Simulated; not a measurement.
Input:
A basis named .json is the Basis Set Exchange file of that set.

Input:
```yaml
crystal:
  periodic: [false, false, false]
  atoms:
    - {symbol: Si, position_ang: [0.01124788, -0.00359113, -0.00247247]}
    - {symbol: O, position_ang: [1.51759205, -0.48452443, -0.33359132]}
    - {symbol: F, position_ang: [-0.60554121, -0.36198098, 1.34622113]}
    - {symbol: F, position_ang: [-0.76092620, 0.79825557, -1.04584945]}
basis:
  gaussian:
    orbitals: cc-pV_T+d_Z.json
total_charge: 1
magnetization: {spin_polarized: true, initial_magnetization: 1}
correlation: {method: ccsd_t, electrons: outside_noble_gas}
```

Which total energy does the run end on?

-563.37471 Eh (CCSD(T)/cc-pV(T+d)Z). The basis has 129 functions.
